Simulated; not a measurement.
Trial structure: [HfBr3]+ (intended: SMILES [Br][Hf+]([Br])[Br]), every atom displaced at random, sigma 0.10 A.

```xyz
4

Hf    -0.4065     0.0915     0.6613
Br    -1.3935    -1.5441    -0.7056
Br     0.0889     2.1030    -1.0901
Br     1.7112    -0.6504     1.1344
```
Charge +1, spin multiplicity 1.

Where does a relaxation with B3LYP (VWN5)-D3(BJ)/def2-TZVP with def2 ECPs, restricted take it?

After 5 energy evaluations the energy has fallen by 16.8 kcal/mol and the intended bonds are there. The end point (C3v): minimum.

Final geometry:
Bond lengths (Å): Hf1–Br2 2.423, Hf1–Br3 2.423, Hf1–Br4 2.423; angles (°): Br2–Hf1–Br3 109.8, Br2–Hf1–Br4 109.8, Br3–Hf1–Br4 109.8.

Spin–orbit coupling is left out, which matters for heavy atoms. Bonds are judged by distance (1.2 times the sum of covalent radii, 1.32 for bridging hydrogen, 1.5 where pieces are held stiffly; atoms across a flat four-ring of two O, N, S or halogen bridges, and doubly bridged s-block atoms, are not joined).
